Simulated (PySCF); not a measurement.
diarsenic (As2), singlet, geometry from GFN2-xTB.

Input for PySCF:
```python
from pyscf import gto, scf, dft, solvent

mol = gto.Mole()
mol.atom = '''
    As   -0.000000   -0.000000   -1.047071
    As    0.000000    0.000000    1.047071
'''
mol.basis = '6-31g*'
mol.charge = 0
mol.spin = 0
mol.verbose = 3
mol.build()

mf = dft.RKS(mol)
mf.xc = 'pbe'
mf = mf.PCM()
mf.with_solvent.method = 'IEF-PCM'
mf.with_solvent.eps = 2.3741
mf.with_solvent.vdw_scale = 1.1
mf.kernel()
```

Question: Estimate the HOMO-LUMO gap that PySCF with PBE/6-31G*, IEF-PCM(toluene) returns for this input.

Answer: 3.19 eV

Question: Give the HOMO energy at the level PBE/6-31G*, IEF-PCM(toluene).

Answer: -6.37 eV

Question: Estimate the total energy that PBE/6-31G*, IEF-PCM(toluene) returns for this input.

Answer: -4470.520975 Ha
